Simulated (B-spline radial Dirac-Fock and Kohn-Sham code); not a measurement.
## L2 emission of Fm

System: neutral fermium, [Rn] 5f10 6d2 7s2 (not the ground configuration).

The run's input, task.json:

```json
{"items": [{
  "Z": 100,
  "q": 0,
  "cfg": [[1, 0, 2], [2, 0, 2], [2, 1, 6], [3, 0, 2], [3, 1, 6], [3, 2, 10], [4, 0, 2], [4, 1, 6], [4, 2, 10], [4, 3, 14], [5, 0, 2], [5, 1, 6], [5, 2, 10], [5, 3, 10], [6, 0, 2], [6, 1, 6], [6, 2, 2], [7, 0, 2]],
  "A": 257,
  "rrms": 5.8852,
  "do": ["binding", "quiet", "decay"],
  "holes": ["K", "L1", "L2", "L3", "M1", "M2", "M3", "M4", "M5", "N1", "N2", "N3", "N4", "N5", "N6", "N7"]
}]}
```

Command: `python xray_run.py task.json out`

Calculated with a radial atomic solver, using independent-particle radiative and Coulomb Auger rates from relativistic LDA hole-state orbitals, with Dirac-Fock energies.

| line | multipole | energy (eV) | width (meV) | share (%) |
| --- | --- | --- | --- | --- |
| Lη | E1 | 19425.3 | 137 | 2.13 |
| L2-M3 | E2 | 21225.0 | 8.17 | 0.127 |
| Lβ1 | E1 | 21885.6 | 4800 | 74.6 |
| Lγ5 | E1 | 24681.5 | 38.7 | 0.602 |
| L2-N3 | E2 | 25256.0 | 2.62 | 0.0408 |
| Lγ1 | E1 | 25568.8 | 1160 | 18.0 |
| L2-N6 | E2 | 26049.1 | 8.95 | 0.139 |
| L2-O1 | E1 | 26183.4 | 10.8 | 0.169 |
| Lγ6 | E1 | 26488.1 | 257 | 4.00 |
| L2-P1 | E1 | 26581.2 | 2.30 | 0.0357 |
| L2-P4 | E1 | 26652.5 | 4.21 | 0.0655 |

The listed lines hold 99.9 % of the radiative rate. The radiative width is 6.43 eV in the length form and 6.60 eV in the velocity form; the two differ because the transition energies are not eigenvalue differences of the potential that gave the orbitals.
